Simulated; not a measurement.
Polarisability of the tellurium ion Te2+, [Kr] 4d10 5s2 5p2, at imaginary frequency. Method: scalar-relativistic Kohn-Sham, LDA (Slater exchange, VWN5 correlation), spin-polarised, spherical densities, finite nucleus; open shells are filled with parallel spins first (spin-orbit coupling, left out, can overturn this in heavy ions); Fermi nuclear charge, rms radius 4.7423 fm; computed with a radial shooting solver on a logarithmic mesh with Libxc functionals. Response by self-consistent Sternheimer equations with the Hartree and adiabatic LDA kernel, the relativistic mass of each level held fixed and spin-orbit coupling left out.

w (hartree)  alpha1(iw) (bohr^3)
0.00266                    14.54
0.0143                     14.53
0.0360                     14.48
0.0697                     14.31
0.118                      13.89
0.186                      13.03
0.280                      11.55
0.413                      9.435
0.605                      6.983
0.892                      4.710
1.35                       2.955
2.12                       1.726
3.59                      0.8762
6.94                      0.3285
17.5                     0.07308

Static values: alpha1 = 14.54 bohr^3 (2.155 angstrom^3; uncoupled 24.58). C6 = 97.28, triple-dipole C9 = 996.9 atomic units. One-pole (London) frequency 4 C6 / (3 alpha1^2) = 0.613 hartree, against 0.853 for minus the highest occupied eigenvalue.

The calculation behind this needed 1.2 s (wall time) on one thread (processor not recorded).
